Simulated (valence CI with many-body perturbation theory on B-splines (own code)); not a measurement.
# Pa LXXVII: calculated level list

Computed by valence CI with perturbative core correlation (CI+MBPT): five valence electrons over a frozen Dirac-Fock core [Ne], radial functions for each j: 9 s, 9 p, 8 d, 6 f, 3 g, 1 h, with the one-electron correlation potential Σ1 (screened to all orders), the two-electron term Σ2, the three-electron term Σ3, Breit, model QED; selected single and double excitations, second order for the rest, scaled by the run's own slope (own B-spline code, finite nucleus).

No measured spectrum was set against this ion. As an estimate, large intervals hold to a few tenths of a per cent, small ones and those within an open d or f shell to about a per cent. Among the levels kept, up to 1200 cm⁻¹ of a level comes from second order outside the variational space, and about a tenth of that is noise between levels of different J, which matters for small intervals.

Levels 1 to 32 of 32, with energies above the lowest level, (3s^2 3p1/2^2 3p3/2) J=3/2. "Leading %" is the weight of the configuration and term that name the level; weights of strongly mixed levels are sums over their largest components and can fall short, so below about 35 % the name and the second component can differ from the true leading terms, or belong to a minority configuration. In the jj column 3d3/2^4 stands for four electrons in 3d with j = 3/2.

| No. | Configuration | Term | J | E (× 10³ cm⁻¹) | Leading % | Second component | g | Leading jj |
| --- | --- | --- | --- | --- | --- | --- | --- | --- |
| 1 | 3s2 3p3 | 2P° | 3/2 | 0.00 | 49 | 27 % 3s2 3p3 2D° | 1.322 | 3s^2 3p1/2^2 3p3/2 (100 %) |
| 2 | 3s2 3p2 3d | 2D | 3/2 | 2422.5 | 43 | 32 % 3s2 3p2 3d 4F | 0.773 | 3s^2 3p1/2^2 3d3/2 (100 %) |
| 3 | 3s2 3p2 3d | 2D | 5/2 | 4275.2 | 36 | 19 % 3s2 3p2 3d 4D | 1.183 | 3s^2 3p1/2^2 3d5/2 (100 %) |
| 4 | 3s2 3p3 | 4S° | 3/2 | 7760.9 | 55 | 44 % 3s2 3p3 2D° | 1.448 | 3s^2 3p1/2 3p3/2^2 (100 %) |
| 5 | 3s2 3p3 | 2D° | 5/2 | 7876.5 | 100 |  | 1.177 | 3s^2 3p1/2 3p3/2^2 (100 %) |
| 6 | 3s2 3p3 | 2P° | 1/2 | 8041.4 | 99 |  | 0.635 | 3s^2 3p1/2 3p3/2^2 (99 %) |
| 7 | 3s 3p4 | 4P | 5/2 | 9752.7 | 64 | 29 % 3s 3p4 2D | 1.437 | 3s 3p1/2^2 3p3/2^2 (93 %) |
| 8 | 3s 3p4 | 2P | 3/2 | 10013 | 27 | 18 % 3s 3p4 2D | 1.119 | 3s 3p1/2^2 3p3/2^2 (52 %) |
| 9 | 3s 3p4 | 2S | 1/2 | 10073 | 51 | 19 % 3s 3p4 4P | 1.872 | 3s 3p1/2^2 3p3/2^2 (77 %) |
| 10 | 3s2 3p2 3d | 4F | 5/2 | 10145 | 47 | 43 % 3s2 3p2 3d 2F | 0.955 | 3s^2 3p1/2 3p3/2 3d3/2 (98 %) |
| 11 | 3s2 3p2 3d | 4D | 1/2 | 10188 | 76 | 14 % 3s2 3p2 3d 2P | 0.312 | 3s^2 3p1/2 3p3/2 3d3/2 (96 %) |
| 12 | 3s2 3p2 3d | 4D | 3/2 | 10203 | 26 | 26 % 3s2 3p2 3d 4F | 0.911 | 3s^2 3p1/2 3p3/2 3d3/2 (84 %) |
| 13 | 3s2 3p2 3d | 2G | 7/2 | 10268 | 56 | 25 % 3s2 3p2 3d 2F | 0.999 | 3s^2 3p1/2 3p3/2 3d3/2 (99 %) |
| 14 | 3s2 3p2 3d | 2D | 5/2 | 10601 | 37 | 25 % 3s2 3p2 3d 2F | 1.133 | 3s^2 3p1/2 3p3/2 3d3/2 (95 %) |
| 15 | 3s2 3p2 3d | 2P | 1/2 | 10739 | 34 | 27 % 3s2 3p2 3d 4P | 1.657 | 3s^2 3p1/2 3p3/2 3d3/2 (83 %) |
| 16 | 3s2 3p2 3d | 2D | 3/2 | 10772 | 24 | 19 % 3s2 3p2 3d 4P | 1.195 | 3s^2 3p1/2 3p3/2 3d3/2 (68 %) |
| 17 | 3s2 3p2 3d | 4D | 7/2 | 11852 | 48 | 36 % 3s2 3p2 3d 4F | 1.295 | 3s^2 3p1/2 3p3/2 3d5/2 (100 %) |
| 18 | 3s2 3p2 3d | 2G | 9/2 | 11981 | 65 | 35 % 3s2 3p2 3d 4F | 1.168 | 3s^2 3p1/2 3p3/2 3d5/2 (100 %) |
| 19 | 3s2 3p2 3d | 2P | 3/2 | 11997 | 47 | 23 % 3s2 3p2 3d 4P | 1.309 | 3s^2 3p1/2 3p3/2 3d5/2 (99 %) |
| 20 | 3s2 3p2 3d | 2F | 5/2 | 12033 | 40 | 23 % 3s2 3p2 3d 2D | 1.097 | 3s^2 3p1/2 3p3/2 3d5/2 (99 %) |
| 21 | 3s 3p3 3d | 4D° | 5/2 | 12139 | 29 | 16 % 3s 3p3 3d 6D° | 1.231 | 3s 3p1/2^2 3p3/2 3d3/2 (97 %) |
| 22 | 3s 3p3 3d | 4D° | 3/2 | 12158 | 28 | 19 % 3s 3p3 3d 6D° | 1.209 | 3s 3p1/2^2 3p3/2 3d3/2 (97 %) |
| 23 | 3s 3p3 3d | 4P° | 1/2 | 12189 | 47 | 25 % 3s 3p3 3d 6D° | 2.265 | 3s 3p1/2^2 3p3/2 3d3/2 (98 %) |
| 24 | 3s2 3p2 3d | 2D | 5/2 | 12207 | 40 | 39 % 3s2 3p2 3d 4P | 1.284 | 3s^2 3p1/2 3p3/2 3d5/2 (98 %) |
| 25 | 3s2 3p2 3d | 2F | 7/2 | 12242 | 68 | 17 % 3s2 3p2 3d 4F | 1.126 | 3s^2 3p1/2 3p3/2 3d5/2 (99 %) |
| 26 | 3s 3p3 3d | 2F° | 7/2 | 12259 | 26 | 22 % 3s 3p3 3d 4F° | 1.205 | 3s 3p1/2^2 3p3/2 3d3/2 (98 %) |
| 27 | 3s2 3p2 3d | 2D | 3/2 | 12335 | 59 | 23 % 3s2 3p2 3d 2P | 0.930 | 3s^2 3p1/2 3p3/2 3d5/2 (99 %) |
| 28 | 3s2 3p2 3d | 2P | 1/2 | 12367 | 55 | 38 % 3s2 3p2 3d 2S | 1.217 | 3s^2 3p1/2 3p3/2 3d5/2 (98 %) |
| 29 | 3s 3p3 3d | 2D° | 3/2 | 12431 | 20 | 11 % 3s 3p3 3d 4D° | 1.008 | 3s 3p1/2^2 3p3/2 3d3/2 (82 %) |
| 30 | 3s2 3p 3d2 | 4G° | 5/2 | 12497 | 23 | 16 % 3s 3p3 3d 2F° | 0.828 | 3s 3p1/2^2 3p3/2 3d3/2 (55 %) |
| 31 | 3s 3p3 3d | 4D° | 1/2 | 12577 | 39 | 26 % 3s 3p3 3d 2P° | 0.542 | 3s 3p1/2^2 3p3/2 3d3/2 (83 %) |
| 32 | 3s2 3p 3d2 | 4G° | 5/2 | 12768 | 28 | 20 % 3s2 3p 3d2 2F° | 0.832 | 3s^2 3p1/2 3d3/2^2 (54 %) |

The ionisation energy to 3s2 3p2 3P_0 of the next ion comes out as 9949.4 eV (NIST: 9950 ± 110 eV (theoretical)). All 32 levels together are meant to be complete up to 13080 × 10³ cm⁻¹.

Cost: the calculation behind this needed 35 s of wall time on one thread of Arm Neoverse V1. The host was shared, so the time is rough.
